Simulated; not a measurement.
Polarisability of neutral berkelium, [Rn] 5f9 7s2, at imaginary frequency. All-electron calculation, scalar-relativistic Kohn-Sham, LDA (Slater exchange, Perdew-Wang correlation), spin-polarised, spherical densities, finite nucleus; open shells are filled with parallel spins first (spin-orbit coupling, left out, can overturn this in heavy ions); Fermi nuclear charge, rms radius 5.82 fm (estimated from 0.836 A^(1/3) + 0.57 fm). Program: a radial shooting solver on a logarithmic mesh with Libxc functionals. Response by self-consistent Sternheimer equations with the Hartree and adiabatic LDA kernel, the relativistic mass of each level held fixed and spin-orbit coupling left out.

w (hartree)  alpha1(iw) (bohr^3)
0.00266                    123.8
0.0143                     122.5
0.0360                     116.1
0.0697                     99.74
0.118                      74.73
0.186                      49.76
0.280                      31.29
0.413                      19.67
0.605                      12.68
0.892                      8.259
1.35                       5.205
2.12                       2.997
3.59                       1.476
6.94                      0.5502
17.5                      0.1210

Static values: alpha1 = 123.8 bohr^3 (18.35 angstrom^3; uncoupled 236.2). C6 = 1816, triple-dipole C9 = 157800 atomic units. One-pole (London) frequency 4 C6 / (3 alpha1^2) = 0.158 hartree, against 0.083 for minus the highest occupied eigenvalue. Recommended static value: 125 bohr^3 (Schwerdtfeger and Nagle, 2023 table).

Timing: the calculation behind this took 2.2 s on one thread (processor not recorded).
